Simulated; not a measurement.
All-electron atom: neutral mendelevium in [Rn] 5f12 6d1 7s2 (not the ground configuration). Calculated with a radial shooting solver on a logarithmic mesh with Libxc functionals: Dirac Kohn-Sham, PBE, spin-unpolarised, spherical densities, finite nucleus; open shells fill j = l - 1/2 first; Fermi nuclear charge, rms radius 5.89 fm (estimated from 0.836 A^(1/3) + 0.57 fm).

X-ray form factor f0, the Fourier transform of the density (f0(0) = 101):

| sin(theta)/lambda (1/angstrom) | f0 (electrons) |
|---|---|
| 0.05 | 99.440 |
| 0.1 | 95.690 |
| 0.15 | 91.113 |
| 0.2 | 86.320 |
| 0.25 | 81.514 |
| 0.3 | 76.832 |
| 0.4 | 68.290 |
| 0.5 | 61.143 |
| 0.6 | 55.276 |
| 0.8 | 46.296 |
| 1 | 39.707 |
| 1.25 | 33.446 |
| 1.5 | 28.423 |
| 2 | 20.771 |

The run behind this took 0.23 s of wall time on one thread (processor not recorded).
